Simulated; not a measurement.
**One reagent, a row of partners**

Four-centre ligand exchange: HBr meets different compounds of Si. Each row is one chosen step, not always the lowest open to these reactants.

Gas-phase electronic energies, without zero-point energy, by CCSD(T) at an estimated basis limit (MP2 extrapolated from triple and quadruple zeta, plus CCSD(T) − MP2 in triple zeta); the program, def2-TZVPP and QZVPP, frozen cores, on PBE0-D4/def2-TZVP structures. Extrapolation: Hartree–Fock as exp(−7.88 √X), correlation as X^−2.97. All energies, in eV, count from the separated reactants, without counterpoise correction; the start and end structures are the complexes reached by relaxing down from the saddle, and deeper ones may exist. Brackets give SMILES, or, where every atom is bracketed, only which atoms are joined. Steps whose reference was doubtful or whose search ended elsewhere are left out.

| reactants | products | broken | formed | start structure | saddle | end structure | saddle by PBE0-D4/TZ |
| --- | --- | --- | --- | --- | --- | --- | --- |
| C₂H₈Si (C[SiH2]C) + HBr | CH₅BrSi ([CH3][SiH2][Br]) + CH₄ | Br–H, C–Si | Br–Si, C–H | -0.102 | 1.527 | -1.179 | 1.341 |
| SiH₄SO ([OH][SiH2][SH]) + HBr | SiH₃BrO ([OH][SiH2][Br]) + H₂S | Br–H, S–Si | Br–Si, H–S | -0.209 | 0.796 | -0.487 | 0.623 |
| SiNH₄Cl ([NH2][SiH2][Cl]) + HBr | SiH₂BrCl ([Cl][SiH2][Br]) + NH₃, still joined by a dative N–Si bond | Br–H, N–Si | Br–Si, H–N | -0.184 | ? | -0.342 | -0.165 |
| SiHCl₃ ([Cl][SiH]([Cl])[Cl]) + HBr | SiHBrCl₂ ([Cl][SiH]([Cl])[Br]) + HCl | Br–H, Cl–Si | Br–Si, Cl–H | -0.094 | 1.672 | -0.048 | 1.432 |
| CH₅FSi ([CH3][SiH2][F]) + HBr | CH₅BrSi ([CH3][SiH2][Br]) + HF | Br–H, F–Si | Br–Si, F–H | -0.144 | 1.487 | 0.162 | 1.270 |
| SiNH₄F ([NH2][SiH2][F]) + HBr | SiNH₄Br ([NH2][SiH2][Br]) + HF | Br–H, F–Si | Br–Si, F–H | -0.154 | 1.458 | 0.222 | 1.222 |

Question: Fit a straight line of the saddle against the PBE0-D4 saddle to the 5 complete rows, and use it to predict the missing value.

Answer: Means: x̄ = 1.178, ȳ = 1.388. Σ(x − x̄)(y − ȳ) = 0.4355 and Σ(x − x̄)² = 0.4095, so the slope is 1.064 (correlation 1.00). For x = -0.165: y = 1.388 + 1.064 × (-0.165 − (1.178)) = -0.041 eV. The calculation gives 0.000 eV, so the line misses by 0.041 eV (this x lies outside the fitted range).

Above its own start structure that saddle lies 0.185 eV.

So low a barrier for a moving hydrogen may vanish once zero-point energy is counted.

Question: How do the PBE0-D4 saddles lie against the coupled-cluster estimate?

Answer: All lower, by 0.165 to 0.240 eV.

No T1 diagnostic of these runs exceeds 0.012. The filled d shells of Br are correlated in sets not built for that, so values that involve them are less sure.

For scale, one of the runs: CCSD(T)/def2-TZVPP, 278 basis functions, launched by `dft run in.yaml --threads 8 --pin off --events-out ev --progress --plain --max-ram 19148MiB`. Hardware: 8 CPU threads of an Arm Neoverse V2, shared host. Wall time 3 min; peak host memory 7.8 GiB.
